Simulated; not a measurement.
`C[SiH2][GaH][NH2]` → `C[SiH](N)[GaH2]`  (isomerisation)

Computed with an electronic-structure code on PBE0-D4/def2-TZVP structures; ΔE is electronic, products minus reactants. CCSD(T)/CBS adds triple-zeta CCSD(T) − MP2 to the extrapolated MP2 energy (def2 sets, frozen cores). For Ga outer-core shells are correlated without core-valence functions, which leaves a few kJ/mol of doubt a bond. Scalar relativity is left out up to krypton. Each species was taken in one conformer, which may not be the lowest.

`C[SiH2][GaH][NH2]`:

```xyz
12

C    -2.170   -0.374    0.508
Si   -0.748   -0.187   -0.710
Ga    1.411   -0.303    0.343
N     2.648    0.950   -0.115
H    -3.131   -0.348   -0.011
H    -2.161    0.431    1.246
H    -2.098   -1.323    1.044
H    -0.842   -1.269   -1.736
H    -0.891    1.104   -1.448
H     1.912   -1.346    1.406
H     2.484    1.685   -0.781
H     3.585    0.980    0.252
```

`C[SiH](N)[GaH2]`:

```xyz
12

C     0.203    1.636    0.566
Si    0.161   -0.230    0.401
N     1.555   -0.733   -0.494
Ga   -1.789   -1.074   -0.746
H    -0.654    1.989    1.145
H     1.111    1.956    1.086
H     0.184    2.122   -0.412
H     0.110   -0.768    1.806
H     1.563   -1.646   -0.919
H     2.477   -0.491   -0.165
H    -3.219   -0.433   -0.566
H    -1.702   -2.328   -1.703
```

| species | CCSD(T)/CBS(def2) energy (Eh) |
| --- | --- |
| `C[SiH2][GaH][NH2]` | -2310.61749 |
| `C[SiH](N)[GaH2]` | -2310.60928 |

(1) Work out ΔE.

Largest T1 diagnostic among the species: 0.014.

Answers

(1) ΔE = (-2310.60928) − (-2310.61749) = 0.00821 Eh = +5.2 kcal/mol.

Leaving LDA and LC-ωPBE aside and taking each functional with its dispersion term where it has one, the values, not all of them listed here, spread over 2.6 kcal/mol, from B97M-V to PBE-D4. From r2SCAN to r2SCAN0 (25 % exact exchange), in def2-TZVPP and without D4, ΔE moves by −0.9 kcal/mol.

Wall-clock times of runs on species here (12 atoms): PBE-D4/def2-TZVPP single point (2 runs), 2.9 to 3.1 s each; LC-wPBE/def2-TZVPP single point (2 runs), 3.2 to 3.4 s each; PBE0-D4/def2-TZVPP single point (2 runs), 3.8 to 4.2 s each; PBE0-D4/def2-TZVP relaxation (2 runs), 64 s to 2.2 min each; PBE0-D4/def2-TZVP vibrational analysis (2 runs), 2.8 to 3.1 min each; CCSD(T)/def2-TZVPP single point (2 runs), 3.8 to 3.9 min each. They ran on 4 threads of Arm Neoverse V1. The hosts were shared with other jobs. The program was a development build.
